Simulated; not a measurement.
Task: The mean radii <r> (bohr) of the occupied orbitals of an atom or ion are listed with their occupations. Method: scalar-relativistic Kohn-Sham, BLYP, spin-polarised, spherical densities, finite nucleus; Fermi nuclear charge, rms radius of each element as measured or else 0.836 A^(1/3) + 0.57 fm; computed with a radial shooting solver on a logarithmic mesh with Libxc functionals.

| orbital | occ. | <r> |
|---|---|---|
| 1s down | 1 | 0.01366 |
| 1s up | 1 | 0.01366 |
| 2s up | 1 | 0.05733 |
| 2s down | 1 | 0.05733 |
| 2p up | 3 | 0.05340 |
| 2p down | 3 | 0.05340 |
| 3s up | 1 | 0.1479 |
| 3s down | 1 | 0.1479 |
| 3p up | 3 | 0.1521 |
| 3p down | 3 | 0.1521 |
| 3d up | 5 | 0.1383 |
| 3d down | 5 | 0.1383 |
| 4s up | 1 | 0.3203 |
| 4s down | 1 | 0.3203 |
| 4p up | 3 | 0.3449 |
| 4p down | 3 | 0.3449 |
| 4d up | 5 | 0.3580 |
| 4d down | 5 | 0.3580 |
| 4f up | 7 | 0.3545 |
| 4f down | 7 | 0.3544 |
| 5s up | 1 | 0.6664 |
| 5s down | 1 | 0.6660 |
| 5p up | 3 | 0.7491 |
| 5p down | 3 | 0.7486 |
| 5d up | 5 | 0.8753 |
| 5d down | 5 | 0.8747 |
| 6s up | 1 | 1.417 |
| 6s down | 1 | 1.419 |
| 6p up | 3 | 1.678 |
| 6p down | 3 | 1.683 |
| 5f up | 1 | 1.261 |

Name the element and its charge. Open shells, if any, are filled with parallel spins first.

Result: Z = 92, uranium, charge +5: U5+ in [Rn] 5f1. The 1s radius gives Z: for a bare nucleus <r> = (2 gamma + 1)/(2Z) with gamma = sqrt(1 - (Z/c)^2), 0.01349 bohr for Z = 92, and screening makes it slightly larger (0.01366 here). The occupations add up to 87, and the charge is Z minus that.

The run behind this took 0.34 s (wall time) on one thread (processor not recorded).
